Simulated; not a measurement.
Values are calculated unless marked as measured or tabulated.
The uranium ion U16+, 76 electrons, occupied as [Xe] 4f14 5d8 (the NIST ground configuration).

Code: a radial shooting solver on a logarithmic mesh with Libxc functionals. Model: Dirac Kohn-Sham, PBE, spin-unpolarised, spherical densities, point nucleus; open shells are shared between the two j in proportion to 2j + 1.

Energy parts (hartree):
part                       energy
total                 -28006.4332
kinetic                34387.1375
electron-nucleus      -71531.3948
Hartree                 9605.6242
exchange-correlation    -467.8001

Orbitals (lengths in bohr, moments of r in powers of bohr; r(max) is where P^2 peaks):
| orbital | occ. | eigenvalue (hartree) | r(max) | <r> |
|---|---|---|---|---|
| 1s1/2 | 2 | -4267.837 | 0.008110 | 0.01364 |
| 2s1/2 | 2 | -805.8672 | 0.04851 | 0.05648 |
| 2p1/2 | 2 | -777.2465 | 0.03464 | 0.04576 |
| 2p3/2 | 4 | -636.4892 | 0.04357 | 0.05599 |
| 3s1/2 | 2 | -211.4701 | 0.1369 | 0.1471 |
| 3p1/2 | 2 | -198.5140 | 0.1268 | 0.1382 |
| 3p3/2 | 4 | -166.0667 | 0.1445 | 0.1566 |
| 3d3/2 | 4 | -145.6517 | 0.1112 | 0.1350 |
| 3d5/2 | 6 | -139.0716 | 0.1159 | 0.1405 |
| 4s1/2 | 2 | -61.78577 | 0.3047 | 0.3195 |
| 4p1/2 | 2 | -55.95537 | 0.3007 | 0.3179 |
| 4p3/2 | 4 | -47.46857 | 0.3350 | 0.3541 |
| 4d3/2 | 4 | -38.21126 | 0.3227 | 0.3506 |
| 4d5/2 | 6 | -36.64740 | 0.3326 | 0.3614 |
| 4f5/2 | 6 | -24.48983 | 0.2826 | 0.3498 |
| 4f7/2 | 8 | -24.07999 | 0.2869 | 0.3551 |
| 5s1/2 | 2 | -21.60909 | 0.6295 | 0.6564 |
| 5p1/2 | 2 | -19.30516 | 0.6465 | 0.6792 |
| 5p3/2 | 4 | -17.17101 | 0.7140 | 0.7479 |
| 5d3/2 | 3.2 | -13.70411 | 0.7613 | 0.8109 |
| 5d5/2 | 4.8 | -13.35510 | 0.7814 | 0.8313 |

The highest occupied level is 5d5/2 at -363.41 eV. The density falls to 0.001 e/bohr^3 at r = 1.93 bohr. Summed over all electrons, <r^2> = 15.59 bohr^2, which gives a Langevin (diamagnetic) susceptibility term of -12.3 x 10^-6 cm^3/mol.

Time and hardware: the calculation behind this took 0.16 s of wall time on one thread (processor not recorded).
